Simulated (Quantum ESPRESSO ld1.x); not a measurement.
The numbers below are computed, except where a source is named.
No+, configuration [Rn] 5f14 7s0.5 6d0.5 (fractional occupations, a model configuration).

Level of theory: Dirac Kohn-Sham, BLYP, spin-unpolarised, spherical densities, point nucleus; open shells fill j = l - 1/2 first (ld1.x of Quantum ESPRESSO 7.5).

Energy parts (hartree):
part                     energy
total                 -36813.29
kinetic                48540.77
electron-nucleus      -98263.81
Hartree                13495.36
exchange-correlation    -585.62

Orbitals (lengths in bohr, moments of r in powers of bohr; r(max) is where P^2 peaks; r(90%) holds 90 % of the orbital's charge):
[
 {"orbital": "1s1/2", "occ.": "2", "eigenvalue (hartree)": "-5513.03", "r(90%)": "0.0217", "r(max)": "0.006594", "<r>": "0.01157", "<r^4>": "1.095e-07", "small-component weight": "1.64e-01"},
 {"orbital": "2s1/2", "occ.": "2", "eigenvalue (hartree)": "-1072.53", "r(90%)": "0.0762", "r(max)": "0.04101", "<r>": "0.04770", "<r^4>": "0.00001404", "small-component weight": "3.95e-02"},
 {"orbital": "2p1/2", "occ.": "2", "eigenvalue (hartree)": "-1036.70", "r(90%)": "0.0654", "r(max)": "0.02829", "<r>": "0.03802", "<r^4>": "7.766e-06", "small-component weight": "3.96e-02"},
 {"orbital": "2p3/2", "occ.": "4", "eigenvalue (hartree)": "-797.784", "r(90%)": "0.0810", "r(max)": "0.03864", "<r>": "0.04974", "<r^4>": "0.00001798", "small-component weight": "3.18e-02"},
 {"orbital": "3s1/2", "occ.": "2", "eigenvalue (hartree)": "-279.271", "r(90%)": "0.185", "r(max)": "0.1167", "<r>": "0.1251", "<r^4>": "0.0005000", "small-component weight": "1.37e-02"},
 {"orbital": "3p1/2", "occ.": "2", "eigenvalue (hartree)": "-263.154", "r(90%)": "0.178", "r(max)": "0.1073", "<r>": "0.1168", "<r^4>": "0.0004165", "small-component weight": "1.37e-02"},
 {"orbital": "3p3/2", "occ.": "4", "eigenvalue (hartree)": "-206.618", "r(90%)": "0.207", "r(max)": "0.1276", "<r>": "0.1377", "<r^4>": "0.0007649", "small-component weight": "1.14e-02"},
 {"orbital": "3d3/2", "occ.": "4", "eigenvalue (hartree)": "-182.511", "r(90%)": "0.184", "r(max)": "0.09729", "<r>": "0.1180", "<r^4>": "0.0004708", "small-component weight": "1.13e-02"},
 {"orbital": "3d5/2", "occ.": "6", "eigenvalue (hartree)": "-171.853", "r(90%)": "0.191", "r(max)": "0.1025", "<r>": "0.1240", "<r^4>": "0.0005551", "small-component weight": "1.07e-02"},
 {"orbital": "4s1/2", "occ.": "2", "eigenvalue (hartree)": "-75.2667", "r(90%)": "0.386", "r(max)": "0.2587", "<r>": "0.2695", "<r^4>": "0.009674", "small-component weight": "5.18e-03"},
 {"orbital": "4p1/2", "occ.": "2", "eigenvalue (hartree)": "-67.8251", "r(90%)": "0.387", "r(max)": "0.2539", "<r>": "0.2665", "<r^4>": "0.009616", "small-component weight": "5.07e-03"},
 {"orbital": "4p3/2", "occ.": "4", "eigenvalue (hartree)": "-52.3406", "r(90%)": "0.441", "r(max)": "0.2920", "<r>": "0.3061", "<r^4>": "0.01642", "small-component weight": "4.18e-03"},
 {"orbital": "4d3/2", "occ.": "4", "eigenvalue (hartree)": "-40.9683", "r(90%)": "0.442", "r(max)": "0.2784", "<r>": "0.2992", "<r^4>": "0.01623", "small-component weight": "3.96e-03"},
 {"orbital": "4d5/2", "occ.": "6", "eigenvalue (hartree)": "-38.2606", "r(90%)": "0.458", "r(max)": "0.2888", "<r>": "0.3103", "<r^4>": "0.01864", "small-component weight": "3.76e-03"},
 {"orbital": "4f5/2", "occ.": "6", "eigenvalue (hartree)": "-23.2719", "r(90%)": "0.448", "r(max)": "0.2400", "<r>": "0.2921", "<r^4>": "0.01691", "small-component weight": "3.42e-03"},
 {"orbital": "4f7/2", "occ.": "8", "eigenvalue (hartree)": "-22.5108", "r(90%)": "0.455", "r(max)": "0.2444", "<r>": "0.2974", "<r^4>": "0.01804", "small-component weight": "3.34e-03"},
 {"orbital": "5s1/2", "occ.": "2", "eigenvalue (hartree)": "-17.5485", "r(90%)": "0.769", "r(max)": "0.5240", "<r>": "0.5452", "<r^4>": "0.1545", "small-component weight": "1.83e-03"},
 {"orbital": "5p1/2", "occ.": "2", "eigenvalue (hartree)": "-14.4555", "r(90%)": "0.797", "r(max)": "0.5341", "<r>": "0.5609", "<r^4>": "0.1775", "small-component weight": "1.72e-03"},
 {"orbital": "5p3/2", "occ.": "4", "eigenvalue (hartree)": "-10.3730", "r(90%)": "0.915", "r(max)": "0.6094", "<r>": "0.6438", "<r^4>": "0.3086", "small-component weight": "1.37e-03"},
 {"orbital": "5d3/2", "occ.": "4", "eigenvalue (hartree)": "-5.94484", "r(90%)": "1.02", "r(max)": "0.6422", "<r>": "0.7007", "<r^4>": "0.4674", "small-component weight": "1.15e-03"},
 {"orbital": "5d5/2", "occ.": "6", "eigenvalue (hartree)": "-5.34789", "r(90%)": "1.06", "r(max)": "0.6655", "<r>": "0.7288", "<r^4>": "0.5494", "small-component weight": "1.07e-03"},
 {"orbital": "5f5/2", "occ.": "6", "eigenvalue (hartree)": "-0.48571", "r(90%)": "1.67", "r(max)": "0.7778", "<r>": "1.039", "<r^4>": "4.301", "small-component weight": "5.82e-04"},
 {"orbital": "5f7/2", "occ.": "8", "eigenvalue (hartree)": "-0.40004", "r(90%)": "1.77", "r(max)": "0.7952", "<r>": "1.086", "<r^4>": "5.644", "small-component weight": "5.46e-04"},
 {"orbital": "6s1/2", "occ.": "2", "eigenvalue (hartree)": "-2.57020", "r(90%)": "1.72", "r(max)": "1.097", "<r>": "1.207", "<r^4>": "3.875", "small-component weight": "4.37e-04"},
 {"orbital": "6p1/2", "occ.": "2", "eigenvalue (hartree)": "-1.65277", "r(90%)": "1.96", "r(max)": "1.188", "<r>": "1.349", "<r^4>": "6.430", "small-component weight": "3.46e-04"},
 {"orbital": "6p3/2", "occ.": "4", "eigenvalue (hartree)": "-1.04677", "r(90%)": "2.43", "r(max)": "1.420", "<r>": "1.655", "<r^4>": "15.11", "small-component weight": "2.25e-04"},
 {"orbital": "6d3/2", "occ.": "0.5", "eigenvalue (hartree)": "-0.22592", "r(90%)": "4.82", "r(max)": "2.159", "<r>": "2.995", "<r^4>": "231.2", "small-component weight": "6.34e-05"},
 {"orbital": "6d5/2", "occ.": "0", "eigenvalue (hartree)": "-0.20484", "r(90%)": "5.22", "r(max)": "2.360", "<r>": "3.250", "<r^4>": "315.9", "small-component weight": "5.20e-05"},
 {"orbital": "6f5/2", "occ.": "0", "eigenvalue (hartree)": "-0.04096", "r(90%)": "18.0", "r(max)": "10.42", "<r>": "12.01", "<r^4>": "43820", "small-component weight": "2.35e-06"},
 {"orbital": "6f7/2", "occ.": "0", "eigenvalue (hartree)": "-0.04089", "r(90%)": "18.0", "r(max)": "10.44", "<r>": "12.04", "<r^4>": "44220", "small-component weight": "2.47e-06"},
 {"orbital": "7s1/2", "occ.": "0.5", "eigenvalue (hartree)": "-0.35627", "r(90%)": "5.00", "r(max)": "2.953", "<r>": "3.429", "<r^4>": "267.2", "small-component weight": "4.78e-05"},
 {"orbital": "7p1/2", "occ.": "0", "eigenvalue (hartree)": "-0.22147", "r(90%)": "6.39", "r(max)": "3.693", "<r>": "4.337", "<r^4>": "705.9", "small-component weight": "2.87e-05"},
 {"orbital": "7p3/2", "occ.": "0", "eigenvalue (hartree)": "-0.17794", "r(90%)": "7.53", "r(max)": "4.467", "<r>": "5.152", "<r^4>": "1365", "small-component weight": "2.17e-05"}
]

The highest occupied level is 6d3/2 at -6.148 eV. The density falls to 0.001 e/bohr^3 at r = 4.20 bohr. Summed over all electrons, <r^2> = 64.47 bohr^2, which gives a Langevin (diamagnetic) susceptibility term of -51.1 x 10^-6 cm^3/mol.

Cost: the calculation behind this took 1.1 s of wall time on one thread (processor not recorded).
